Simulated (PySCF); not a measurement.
Here is a job for PySCF.
```python
from pyscf import gto, scf, dft, solvent

mol = gto.Mole()
mol.atom = '''
    O    -1.610382   -0.082317   -0.031523
    C    -0.590761    0.491657    0.110805
    S     1.026726   -0.143213   -0.025790
'''
mol.basis = '6-31g*'
mol.charge = 0
mol.spin = 2
mol.verbose = 3
mol.build()

mf = dft.UKS(mol)
mf.xc = 'pbe'
mf = mf.PCM()
mf.with_solvent.method = 'IEF-PCM'
mf.with_solvent.eps = 7.4257
mf.with_solvent.vdw_scale = 1.1
mf.kernel()
```

Question: What does this run give for the dipole moment, number of basis functions, total energy, <S^2>, nuclear repulsion energy?

Answer: 
```json
{
 "dipole_moment": "1.31 D",
 "number_of_basis_functions": "46",
 "total_energy": "-1022.221112 Ry",
 "<S^2>": "2.003",
 "nuclear_repulsion_energy": "76.3740 Eh"
}
```

These values belong to the state on which the SCF converged, which isn't shown to be the lowest.
